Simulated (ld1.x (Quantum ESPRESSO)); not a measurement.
**Pseudopotential generation for dysprosium: ultrasoft, PBE, scalar-relativistic.**

Input for ld1.x (Quantum ESPRESSO) 7.5:

```
&input
   title='Dy', zed=66., rel=1, dft='PBE', iswitch=3,
   config='[Xe] 4f10 5d0 6s2 6p0',
   nld=4, rlderiv=2.85, eminld=-6.0, emaxld=5.0, deld=0.02
 /
 &inputp
   pseudotype=3, tm=.true., lloc=-1, rcloc=0.65,
   nlcc=.true., new_core_ps=.true., rcore=0.50,
   file_pseudopw='Dy.UPF', file_wfcaegen='ae.wfc', file_wfcncgen='nc.wfc', file_beta='beta', file_chi='chi', file_wfcusgen='us.wfc'
 /
8
5S  1  0   2.00   0.00  1.70  1.90  0.0
6S  2  0   2.00   0.00  1.70  1.90  0.0
5P  2  1   6.00   0.00  2.15  2.60  0.0
6P  3  1   0.00   0.00  2.15  2.60  0.0
5D  3  2   0.00   0.00  0.45  0.60  0.0
5D  3  2   0.00   1.50  0.45  0.60  0.0
4F  4  3  10.00   0.00  1.10  1.45  0.0
4F  4  3   0.00   0.20  1.10  1.45  0.0
 &test
   configts(1)='4f10 5s2 5p6 5d0 6s2 6p0'
 /
```

Command:

```bash
ld1.x < Dy.in > Dy.out
```

The program printed (shortened: banner, matrices, multipoles, cross overlaps and the repeated all-electron block are left out):

```
[... start of the log left out ...]
      Generating local potential from pseudized AE potential:
      Matching radius rcloc =   0.6500

      Local pseudo, rcloc= 0.644 Estimated cut-off energy=    59.36 Ry

      Computing core charge for nlcc:

       r > 0.50 : true rho core
      Core charge pseudized with two Bessel functions
      Integrated core pseudo-charge :  21.09

      Wfc   5S  rcut= 1.708  Using Troullier-Martins method
      Wfc-us  5S rcutus= 1.888  Estimated cut-off energy=    15.02 Ry

      Wfc   6S  rcut= 1.708  Using Troullier-Martins method
      Wfc-us  6S rcutus= 1.888  Estimated cut-off energy=    29.09 Ry

      Wfc   5P  rcut= 2.139  Using Troullier-Martins method
      Wfc-us  5P rcutus= 2.613  Estimated cut-off energy=    12.61 Ry

      Wfc   6P  rcut= 2.139  Using Troullier-Martins method
      Wfc-us  6P rcutus= 2.613  Estimated cut-off energy=    23.52 Ry

      Wfc   5D  rcut= 0.454  Using Troullier-Martins method
      Wfc-us  5D rcutus= 0.598  Estimated cut-off energy=   344.75 Ry

      Wfc   5D  rcut= 0.454  Using Troullier-Martins method
      Wfc-us  5D rcutus= 0.598  Estimated cut-off energy=   350.00 Ry
      l=   2 integral=    0.000007767 r(ikk)     0.685809942

 %%%%%%%%%%%%%%%%%%%%%%%%%%%%%%%%%%%%%%%%%%%%%%%%%%%%%%%%%%%%%%%%%%%%%%%%%%%%%%
     Error in routine compute_chi (1):
     chi too large beyond r_c
 %%%%%%%%%%%%%%%%%%%%%%%%%%%%%%%%%%%%%%%%%%%%%%%%%%%%%%%%%%%%%%%%%%%%%%%%%%%%%%

     stopping ...
```

The run stopped because the function χ = (ε − T − V_loc)φ does not vanish beyond the cutoff radius.

The run took about 0.24 s on one core of a shared server CPU.
